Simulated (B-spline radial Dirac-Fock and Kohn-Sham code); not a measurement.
EELS cross sections of the Ti L2 edge

System: atomic titanium in the configuration [Ar] 3d2 4s2. Calculated with a radial finite-basis atomic code, using the first Born approximation with generalised oscillator strengths from a Dirac-Hartree-Slater potential (longitudinal and transverse terms; continuum final states only, so no white lines or fine structure). The edge is taken at 460.2 eV (tabulated value).

The run's input, task.json:

```json
{"items": [{
  "Z": 22,
  "q": 0,
  "cfg": [[1, 0, 2], [2, 0, 2], [2, 1, 6], [3, 0, 2], [3, 1, 6], [3, 2, 2], [4, 0, 2]],
  "A": 48,
  "rrms": 3.5921,
  "do": "eels",
  "beams": [[60, 5], [60, 50], [80, 10], [80, 100], [100, 10], [100, 50], [100, 100], [200, 5], [200, 10], [200, 20], [200, 100], [300, 5], [300, 10], [300, 100]],
  "edges": {"L2": 460.2}
}]}
```

Launch: `python xray2_run.py task.json out`

Edge shape dσ/dE in barn per eV:

| E − edge (eV) | 100 kV, 50 mrad | 200 kV, 20 mrad | 300 kV, 10 mrad |
| --- | --- | --- | --- |
| 1 | 40.4 | 25.4 | 19.1 |
| 3 | 45.4 | 28.6 | 21.5 |
| 6 | 49.7 | 31.3 | 23.6 |
| 10 | 52.2 | 32.9 | 24.8 |
| 15 | 52.3 | 32.9 | 24.8 |
| 20 | 50.9 | 32.0 | 24.0 |
| 30 | 47.3 | 29.6 | 22.2 |
| 40 | 44.4 | 27.7 | 20.7 |
| 50 | 42.1 | 26.1 | 19.4 |
| 65 | 38.7 | 23.9 | 17.7 |
| 80 | 35.4 | 21.7 | 16.0 |
| 100 | 31.5 | 19.2 | 14.1 |
| 125 | 27.5 | 16.5 | 12.1 |
| 150 | 24.1 | 14.3 | 10.4 |
| 200 | 18.7 | 10.9 | 7.77 |
| 250 | 14.7 | 8.37 | 5.92 |
| 300 | 11.7 | 6.51 | 4.55 |

For the first setting the maximum lies 15 eV above the edge. The intensity 300 eV above the edge is 22 % of the maximum.
